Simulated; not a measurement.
Values are calculated unless marked as measured or tabulated.
Problem. Coulomb parameter of the 5d shell of the mercury ion Hg3+ in the model configuration [Xe] 4f14 5d8 6s1, as a second difference U = [E(n + 0.5) + E(n - 0.5) - 2 E(n)] / (0.5)^2 with all orbitals relaxed. "Bare": the charge of the atom changes with n. "Screened": the 6s shell takes up the change at fixed total charge, which measures U(5d,5d) + U(6s,6s) - 2 U(5d,6s). Level of theory: scalar-relativistic Kohn-Sham, BLYP, spin-unpolarised, spherical densities, finite nucleus; Fermi nuclear charge, rms radius 5.4648 fm (a radial shooting solver on a logarithmic mesh with Libxc functionals). Estimate both.

Solution. U(bare) = 14.449 eV, U(screened by 6s) = 1.576 eV, against the Slater integral F0(5d,5d) = 18.036 eV with frozen orbitals.

Cost: 5 timed runs behind this took 0.16 s of wall time each, on one thread (processor not recorded).
